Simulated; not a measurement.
Problem. Predict a relaxed structure of InCl2(vinyl) (C₂H₃Cl₂In), charge 0, singlet, at r2SCAN-D4/def2-SVP.

Solution. 
```xyz
8

In    0.2470   -0.4408   -1.3828
Cl    0.6746    0.1694   -3.6060
Cl    0.1223   -2.7685   -1.0558
C    -0.0330    0.8175    0.3075
C    -0.2740    0.2618    1.5022
H     0.0206    1.9065    0.1907
H    -0.3331   -0.8241    1.6453
H    -0.4244    0.8782    2.3990
```
Point group Cs (tolerance 0.1 Å). This is one stationary point.

In the def2 sets In takes a core potential; there is no spin–orbit coupling.

Run time: the r2SCAN-D4/def2-SVP relaxation behind this (8 atoms in its input) took 36 s (wall time) on 2 threads of AMD EPYC 7R13. The host was shared, and the program was a development build.
